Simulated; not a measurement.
The structure below was handed to an optimiser as a first guess. C2H8F2Si2 (intended: SMILES C[Si@@H](F)[Si@@H](C)F), torsions set: F3-Si2-Si4-F6 = -120 deg, H7-C1-Si2-Si4 = 180 deg, Si2-Si4-C5-H12 = 120 deg.

```xyz
14

C      0.9005     0.3302    -1.6594
Si    -0.7048     0.9075    -0.9028
F     -1.9916     0.4435    -1.8885
Si    -0.9444    -0.0164     1.1149
C      0.5295    -1.1027     1.4755
F     -1.0476     1.1986     2.2793
H      1.0218     0.7881    -2.6626
H      1.7458     0.6342    -1.0088
H      0.8866    -0.7748    -1.7564
H     -0.6885     2.3716    -0.7713
H     -2.1708    -0.8268     1.1390
H      1.0452    -0.7349     2.3863
H      0.1886    -2.1457     1.6390
H      1.2298    -1.0724     0.6158
```
Charge 0, spin multiplicity 1.

Task: Describe the outcome of relaxing it with PBE0/def2-TZVP, restricted.

Result: After 32 energy evaluations the energy has fallen by 45.9 kJ/mol and the intended bonds are there. The end point (C2): minimum. The set torsions now read 177, 179, 179°.

Final geometry:
```xyz
14

C      0.9768     0.7932    -1.8218
Si    -0.7101     0.6365    -1.0510
F     -1.4931    -0.5864    -1.7566
Si    -0.6345     0.1610     1.2589
C      0.1692    -1.4730     1.6445
F      0.2236     1.3395     1.9527
H      0.8953     0.9916    -2.8933
H      1.5189     1.6247    -1.3622
H      1.5678    -0.1149    -1.6839
H     -1.5049     1.8669    -1.3191
H     -1.9956     0.2095     1.8610
H      0.2029    -1.6422     2.7236
H     -0.4055    -2.2855     1.1906
H      1.1892    -1.5208     1.2567
```

Another start of this set ends 0.83 kJ/mol lower at this level (same bonds; that end against this one: another conformation, C–Si–Si–C torsions 163° against 63°; C2). On the way the run lingered on a plateau 10.31 kJ/mol above its end. Bonds are judged by distance (1.2 times the sum of covalent radii, 1.32 for bridging hydrogen, 1.5 where pieces are held stiffly; atoms across a flat four-ring of two O, N, S or halogen bridges, and doubly bridged s-block atoms, are not joined).
